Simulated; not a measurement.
Input file for ammonium with 1 NH3 (H7N2), SMILES N.[NH4+] (of its parts, which are bonded in the computed structure), charge +1, multiplicity 1, PBE-D3(BJ)/def2-TZVP.

Input:
```yaml
crystal:
  periodic: [false, false, false]
  atoms:
    - {symbol: N, position_ang: [-0.00000000, 0.00000000, -1.30167173]}
    - {symbol: H, position_ang: [0.84892002, -0.41923418, -1.67478467]}
    - {symbol: H, position_ang: [-0.06139256, 0.94480339, -1.67478467]}
    - {symbol: H, position_ang: [-0.78752745, -0.52556922, -1.67478467]}
    - {symbol: H, position_ang: [0.00000000, 0.00000000, -0.00000000]}
    - {symbol: N, position_ang: [0.00000000, 0.00000000, 1.30167173]}
    - {symbol: H, position_ang: [0.84892001, 0.41923418, 1.67478467]}
    - {symbol: H, position_ang: [-0.78752746, 0.52556921, 1.67478467]}
    - {symbol: H, position_ang: [-0.06139256, -0.94480339, 1.67478467]}
basis:
  gaussian:
    orbitals: def2-TZVP
hamiltonian:
  xc: pbe
  dispersion: d3bj
total_charge: 1
relax: {f_tol: 0.002, max_steps: 200}
```

Output:

```
WARN dft: RAYON_NUM_THREADS=1 ignored (pool sized by the plan → 1); use --threads N
Functional definition: PBE
integrals: 0.02 GiB planned
618 factors; their error is unknown
mean field: 0.21 GiB planned
mean field evaluation 1: about -3061.6199 eV, gradient 1.2e2 eV
mean field evaluation 2: about -3021.3472 eV, gradient 1.6e2 eV
mean field evaluation 4: about -3085.8558 eV, gradient 4.2e0 eV
mean field evaluation 8: about -3085.8759 eV, gradient 4.0e-2 eV
mean field evaluation 16: about -3085.8759 eV, gradient 8.7e-7 eV
mean field -3085.87590671 eV, -113.4038478898 hartree, gradient 8.6e-7 eV, S^2 0.000000; 0 other end points of the search recorded, 0 dependent functions left out
the calculation of the forces begins
reference -3085.87593480 eV, -113.4038489221 hartree; 10, 10 occupied and 94, 94 virtual orbitals, 618 factors
relax step   1: F+E_penalty+E_count = -3085.96927942 eV  Δ(F+E_penalty+E_count) = +0.000e0 eV  max|allowed force component| = 3.369e-1 eV/Å  Δτ_max = 0.0000 Å  (27 SCF iters, accepted)
these checks for a lower state are left out or cut short: starts, cluster_reference, orbital_swaps, neighbouring_geometries, increment
integrals: 0.02 GiB planned
618 factors; their error is unknown
mean field: 0.21 GiB planned
mean field -3085.88778392 eV, -113.4042843694 hartree, gradient 1.5e-5 eV, S^2 0.000000; 0 other end points of the search recorded, 0 dependent functions left out
the calculation of the forces begins
reference -3085.88781225 eV, -113.4042854101 hartree; 10, 10 occupied and 94, 94 virtual orbitals, 618 factors
relax step   2: F+E_penalty+E_count = -3085.98057223 eV  Δ(F+E_penalty+E_count) = -1.129e-2 eV  max|allowed force component| = 8.659e-2 eV/Å  Δτ_max = 0.0135 Å  (28 SCF iters, accepted)
these checks for a lower state are left out or cut short: starts, cluster_reference, orbital_swaps, neighbouring_geometries, increment
integrals: 0.02 GiB planned
618 factors; their error is unknown
mean field: 0.21 GiB planned
mean field evaluation 32: about -3085.8888 eV, gradient 1.5e-5 eV
mean field -3085.88876392 eV, -113.4043203834 hartree, gradient 1.5e-5 eV, S^2 0.000000; 0 other end points of the search recorded, 0 dependent functions left out
the calculation of the forces begins
reference -3085.88879233 eV, -113.4043214275 hartree; 10, 10 occupied and 94, 94 virtual orbitals, 618 factors
relax step   3: F+E_penalty+E_count = -3085.98137455 eV  Δ(F+E_penalty+E_count) = -8.023e-4 eV  max|allowed force component| = 1.462e-2 eV/Å  Δτ_max = 0.0070 Å  (27 SCF iters, accepted)
these checks for a lower state are left out or cut short: starts, cluster_reference, orbital_swaps, neighbouring_geometries, increment
integrals: 0.02 GiB planned
618 factors; their error is unknown
mean field: 0.21 GiB planned
mean field -3085.88878794 eV, -113.4043212663 hartree, gradient 1.5e-5 eV, S^2 0.000000; 0 other end points of the search recorded, 0 dependent functions left out
the calculation of the forces begins
reference -3085.88881636 eV, -113.4043223105 hartree; 10, 10 occupied and 94, 94 virtual orbitals, 618 factors
relax step   4: F+E_penalty+E_count = -3085.98138767 eV  Δ(F+E_penalty+E_count) = -1.311e-5 eV  max|allowed force component| = 6.351e-3 eV/Å  Δτ_max = 0.0028 Å  (28 SCF iters, accepted)
these checks for a lower state are left out or cut short: starts, cluster_reference, orbital_swaps, neighbouring_geometries, increment
integrals: 0.02 GiB planned
618 factors; their error is unknown
mean field: 0.21 GiB planned
mean field -3085.88880740 eV, -113.4043219813 hartree, gradient 1.5e-5 eV, S^2 0.000000; 0 other end points of the search recorded, 0 dependent functions left out
the calculation of the forces begins
reference -3085.88883582 eV, -113.4043230258 hartree; 10, 10 occupied and 94, 94 virtual orbitals, 618 factors
relax step   5: F+E_penalty+E_count = -3085.98139949 eV  Δ(F+E_penalty+E_count) = -1.182e-5 eV  max|allowed force component| = 5.576e-3 eV/Å  Δτ_max = 0.0069 Å  (27 SCF iters, accepted)
these checks for a lower state are left out or cut short: starts, cluster_reference, orbital_swaps, neighbouring_geometries, increment
integrals: 0.02 GiB planned
618 factors; their error is unknown
mean field: 0.21 GiB planned
mean field -3085.88881585 eV, -113.4043222919 hartree, gradient 1.4e-5 eV, S^2 0.000000; 0 other end points of the search recorded, 0 dependent functions left out
the calculation of the forces begins
reference -3085.88884427 eV, -113.4043233365 hartree; 10, 10 occupied and 94, 94 virtual orbitals, 618 factors
relax step   6: F+E_penalty+E_count = -3085.98140614 eV  Δ(F+E_penalty+E_count) = -6.649e-6 eV  max|allowed force component| = 8.604e-3 eV/Å  Δτ_max = 0.0062 Å  (27 SCF iters, accepted)
these checks for a lower state are left out or cut short: starts, cluster_reference, orbital_swaps, neighbouring_geometries, increment
integrals: 0.02 GiB planned
618 factors; their error is unknown
mean field: 0.21 GiB planned
mean field evaluation 64: about -3085.8888 eV, gradient 1.4e-5 eV
mean field -3085.88882703 eV, -113.4043227027 hartree, gradient 1.4e-5 eV, S^2 0.000000; 0 other end points of the search recorded, 0 dependent functions left out
the calculation of the forces begins
reference -3085.88885546 eV, -113.4043237475 hartree; 10, 10 occupied and 94, 94 virtual orbitals, 618 factors
relax step   7: F+E_penalty+E_count = -3085.98141620 eV  Δ(F+E_penalty+E_count) = -1.006e-5 eV  max|allowed force component| = 1.546e-2 eV/Å  Δτ_max = 0.0181 Å  (27 SCF iters, accepted)
these checks for a lower state are left out or cut short: starts, cluster_reference, orbital_swaps, neighbouring_geometries, increment
integrals: 0.02 GiB planned
618 factors; their error is unknown
mean field: 0.21 GiB planned
mean field -3085.88883014 eV, -113.4043228171 hartree, gradient 1.4e-5 eV, S^2 0.000000; 0 other end points of the search recorded, 0 dependent functions left out
the calculation of the forces begins
reference -3085.88885857 eV, -113.4043238617 hartree; 10, 10 occupied and 94, 94 virtual orbitals, 618 factors
relax step   8: F+E_penalty+E_count = -3085.98142204 eV  Δ(F+E_penalty+E_count) = -5.834e-6 eV  max|allowed force component| = 9.603e-3 eV/Å  Δτ_max = 0.0001 Å  (28 SCF iters, accepted)
these checks for a lower state are left out or cut short: starts, cluster_reference, orbital_swaps, neighbouring_geometries, increment
integrals: 0.02 GiB planned
618 factors; their error is unknown
mean field: 0.21 GiB planned
mean field -3085.88882891 eV, -113.4043227717 hartree, gradient 1.4e-5 eV, S^2 0.000000; 0 other end points of the search recorded, 0 dependent functions left out
the calculation of the forces begins
reference -3085.88885733 eV, -113.4043238162 hartree; 10, 10 occupied and 94, 94 virtual orbitals, 618 factors
relax step   9: F+E_penalty+E_count = -3085.98142642 eV  Δ(F+E_penalty+E_count) = -4.387e-6 eV  max|allowed force component| = 1.325e-4 eV/Å  Δτ_max = 0.0010 Å  (28 SCF iters, accepted)
these checks for a lower state are left out or cut short: starts, cluster_reference, orbital_swaps, neighbouring_geometries, increment
integrals: 0.02 GiB planned
618 factors; their error is unknown
mean field: 0.21 GiB planned
mean field -3085.88883228 eV, -113.4043228958 hartree, gradient 1.4e-5 eV, S^2 0.000000; 0 other end points of the search recorded, 0 dependent functions left out
the calculation of the forces begins
reference -3085.88886070 eV, -113.4043239403 hartree; 10, 10 occupied and 94, 94 virtual orbitals, 618 factors
relax step  10: F+E_penalty+E_count = -3085.98142989 eV  Δ(F+E_penalty+E_count) = -3.467e-6 eV  max|allowed force component| = 7.435e-4 eV/Å  Δτ_max = 0.0072 Å  (27 SCF iters, accepted)
these checks for a lower state are left out or cut short: starts, cluster_reference, orbital_swaps, neighbouring_geometries, increment
integrals: 0.02 GiB planned
618 factors; their error is unknown
mean field: 0.21 GiB planned
mean field evaluation 96: about -3085.8888 eV, gradient 1.4e-5 eV
mean field -3085.88883384 eV, -113.4043229530 hartree, gradient 1.4e-5 eV, S^2 0.000000; 0 other end points of the search recorded, 0 dependent functions left out
the calculation of the forces begins
reference -3085.88886226 eV, -113.4043239976 hartree; 10, 10 occupied and 94, 94 virtual orbitals, 618 factors
relax step  11: F+E_penalty+E_count = -3085.98143135 eV  Δ(F+E_penalty+E_count) = -1.457e-6 eV  max|allowed force component| = 2.915e-3 eV/Å  Δτ_max = 0.0109 Å  (27 SCF iters, accepted)
these checks for a lower state are left out or cut short: starts, cluster_reference, orbital_swaps, neighbouring_geometries, increment
integrals: 0.02 GiB planned
618 factors; their error is unknown
mean field: 0.21 GiB planned
mean field -3085.88883390 eV, -113.4043229553 hartree, gradient 1.4e-5 eV, S^2 0.000000; 0 other end points of the search recorded, 0 dependent functions left out
the calculation of the forces begins
reference -3085.88886232 eV, -113.4043239997 hartree; 10, 10 occupied and 94, 94 virtual orbitals, 618 factors
relax step  12: F+E_penalty+E_count = -3085.98143189 eV  Δ(F+E_penalty+E_count) = -5.482e-7 eV  max|allowed force component| = 9.661e-4 eV/Å  Δτ_max = 0.0014 Å  (28 SCF iters, accepted)
integrals: 0.02 GiB planned
618 factors; their error is unknown
mean field: 0.21 GiB planned
mean field evaluation 128: about -3085.8888 eV, gradient 7.8e-6 eV
mean field -3085.88883390 eV, -113.4043229553 hartree, gradient 1.4e-5 eV, S^2 0.000000; 1 other end points of the search recorded, 0 dependent functions left out
the calculation of the forces begins
reference -3085.88886232 eV, -113.4043239997 hartree; 10, 10 occupied and 94, 94 virtual orbitals, 618 factors
Total energy: -3085.98146032 eV, -113.4077269133 hartree
Atom 0 at     0.000000    -0.000001    -1.313734 Å, force    -0.000000     0.000000    -0.000314 eV/Å
Atom 1 at     0.827481    -0.475535    -1.691110 Å, force    -0.000843     0.000472     0.000130 eV/Å
Atom 2 at    -0.001915     0.954387    -1.691105 Å, force     0.000012    -0.000966     0.000130 eV/Å
Atom 3 at    -0.825566    -0.478853    -1.691110 Å, force     0.000830     0.000494     0.000130 eV/Å
Atom 4 at     0.000000    -0.000000    -0.000000 Å, force    -0.000000     0.000000    -0.000000 eV/Å
Atom 5 at     0.000000     0.000001     1.313734 Å, force    -0.000000    -0.000000     0.000314 eV/Å
Atom 6 at     0.827481     0.475535     1.691110 Å, force    -0.000843    -0.000472    -0.000130 eV/Å
Atom 7 at    -0.825566     0.478853     1.691110 Å, force     0.000830    -0.000494    -0.000130 eV/Å
Atom 8 at    -0.001915    -0.954387     1.691105 Å, force     0.000012     0.000966    -0.000130 eV/Å
Dipole moment:    -0.000000    -0.000000     0.000000 e Å
```

The calculation finished and met its thresholds.

Cost: very roughly 23 core-seconds.
